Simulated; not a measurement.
Results of a calculation; reference values are marked as such.
Species: Bi II. Configuration: [Xe] 4f14 5d9.5 6s2 6p2 5f0.5 (fractional occupations, a model configuration). Level of theory: scalar-relativistic Kohn-Sham, PBE, spin-polarised, spherical densities, finite nucleus; open shells are filled with parallel spins first (spin-orbit coupling, left out, can overturn this in heavy ions); Fermi nuclear charge, rms radius 5.5211 fm (a radial shooting solver on a logarithmic mesh with Libxc functionals).

Local quantities along the radius. ELF = 1/(1 + alpha^2) is the electron localisation function; alpha = (tau - tau_W)/tau_unif compares the Pauli kinetic energy density with that of the uniform gas (summed over spins). tau is taken from the large components.

```
   r/bohr * ELF (the largest magnitude, 0.999, reaches the edge; | marks zero)
 0.001206 |                                                      *
 0.001701 |                                                      *
   0.0024 |                                                      *
 0.003358 |                                                      *
 0.004737 |                                                      *
 0.006682 |                                                     *
 0.009426 |                                                   *
   0.0133 |                                         *
  0.01876 |                     *
  0.02646 |                    *
  0.03732 |                                   *
  0.05264 |                                       *
  0.07366 |                       *
   0.1039 |                        *
   0.1466 |                                      *
   0.2067 |                    *
   0.2916 |                          *
   0.4114 |                                      *
   0.5803 |                   *
   0.8185 |                             *
    1.155 |                                 *
    1.616 |                    *
    2.279 |                           *
    3.215 |                             *
    4.535 | *
    6.396 *
    9.023 *
    12.73 *
    17.95 *
```

On this mesh the ELF has minima near r = 0.022, 0.088, 0.25, 0.69, 1.6 bohr, which separate the shells, and maxima near 0.044 (0.73), 0.15 (0.71), 0.41 (0.71), 0.97 (0.66), 2.7 (0.59).

The calculation behind this took 0.5 s of wall time on one thread of Arm Neoverse N1. The host was shared, so the time is rough.
